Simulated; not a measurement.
Results of a calculation; reference values are marked as such.
Question: Bh+, 106 electrons, occupied as [Rn] 5f14 6d4 7s2 (the NIST ground configuration). Code: a radial shooting solver on a logarithmic mesh with Libxc functionals. Model: Dirac Kohn-Sham, PBE, spin-unpolarised, spherical densities, finite nucleus; open shells fill j = l - 1/2 first; Fermi nuclear charge, rms radius 5.97 fm (estimated from 0.836 A^(1/3) + 0.57 fm). Some entries of the table are withheld. Estimate them.

orbital,occ.,eigenvalue (hartree),r(max) (bohr)
1s1/2,2,-6220.012,0.005945
2s1/2,2,-1236.297,0.03779
2p1/2,2,(1),0.02538
2p3/2,4,(2),0.03652
3s1/2,2,-326.8864,0.1081
3p1/2,2,-310.2709,0.09875
3p3/2,4,-236.5104,0.1204
3d3/2,4,-210.4550,0.09142
3d5/2,6,-197.1407,0.09685
4s1/2,2,-90.88541,0.2393
4p1/2,2,-82.89959,0.2338
4p3/2,4,-62.28188,0.2739
4d3/2,4,(3),0.2601
4d5/2,6,(4),0.2707
4f5/2,6,(5),0.2230
4f7/2,8,(6),0.2275
5s1/2,2,-22.49010,0.4805
5p1/2,2,-19.02799,0.4868
5p3/2,4,-13.36323,0.5641
5d3/2,4,-8.31120,0.5883
5d5/2,6,-7.49063,0.6112
6s1/2,2,-3.86650,0.9784
6p1/2,2,-2.72383,1.040
6p3/2,4,-1.70744,1.246
5f5/2,6,-1.70605,0.6806
5f7/2,8,-1.55603,0.6947
7s1/2,2,-0.53756,2.379
6d3/2,4,-0.49870,1.590
6d5/2,0,-0.43243,1.694
7p1/2,0,-0.32563,2.833
7p3/2,0,-0.23582,3.537

Answer: 
(1) 2p1/2 eigenvalue (hartree): -1201.746
(2) 2p3/2 eigenvalue (hartree): -893.4040
(3) 4d3/2 eigenvalue (hartree): -49.79150
(4) 4d5/2 eigenvalue (hartree): -46.30508
(5) 4f5/2 eigenvalue (hartree): -29.86820
(6) 4f7/2 eigenvalue (hartree): -28.86325

Cost: the run behind this took 0.25 s on one thread (processor not recorded).
